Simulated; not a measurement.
Values are calculated unless marked as measured or tabulated.
Task: Mean orbital radii <r> (bohr) of the californium ion Cf19+, [Xe] 4f14 5d10 6s1, of relativity; Dirac values are averaged over j with weights 2j + 1. Spin-unpolarised spherical Kohn-Sham, PBEsol, point nucleus unless stated (finite: rms radius 5.8435 fm), a radial shooting solver on a logarithmic mesh with Libxc functionals. A level marked "c x" has the speed of light scaled by that factor.

| shell | non-rel. |
|---|---|
| 2p | 0.05427 |
| 3s | 0.1595 |
| 3p | 0.1510 |
| 3d | 0.1305 |
| 4s | 0.3359 |
| 4p | 0.3341 |
| 4d | 0.3276 |
| 4f | 0.3090 |
| 5s | 0.6616 |
| 5p | 0.6796 |
| 5d | 0.7207 |
| 6s | 1.186 |

Give the values at the level "Dirac, c x 0.85".

Result: 
shell  Dirac, c x 0.85  change of magnitude (%)
2p             0.04572                   -15.75
3s              0.1204                   -24.55
3p              0.1324                   -12.34
3d              0.1270                    -2.66
4s              0.2637                   -21.50
4p              0.3001                   -10.18
4d              0.3232                    -1.35
4f              0.3171                    +2.64
5s              0.5364                   -18.93
5p              0.6244                    -8.13
5d              0.7227                    +0.28
6s               1.001                   -15.55

Time and hardware: of two timed runs behind this, the shorter needed 0.11 s of wall time and the longer 0.17 s, on one thread (processor not recorded).
